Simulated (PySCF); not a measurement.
Excitations are Tamm–Dancoff values on a coarser integration grid. The basis has no diffuse functions, so Rydberg states are missing or too high.

Cartesian coordinates (Å):
```xyz
5

O      0.6024    -0.0365     0.9143
Si    -0.2552     0.2065    -0.3767
H     -0.4971     1.6216    -0.6647
H     -0.7448    -0.9212    -1.1831
H      0.8947    -0.8703     1.3103
```
Charge +1, spin multiplicity 1.

Question: Predict the S1 excitation (TDA), T1 excitation (TDA), S1–T1 gap (TDA), S1 oscillator strength, LUMO, total energy, HOMO–LUMO gap and vertical ionisation energy (Delta-SCF) from PBE-D3(BJ)/def2-TZVP // r2SCAN-D4/def2-TZVP in PySCF 2.14.0.

Answer: 
```json
{
  "S1 excitation (TDA)": "5.60 eV",
  "T1 excitation (TDA)": "5.10 eV",
  "S1–T1 gap (TDA)": "0.51 eV",
  "S1 oscillator strength": "0.000",
  "LUMO": "-9.80 eV",
  "total_energy": "-366.0432 Ha",
  "HOMO–LUMO gap": "5.43 eV",
  "vertical ionisation energy (Delta-SCF)": "19.16 eV"
}
```
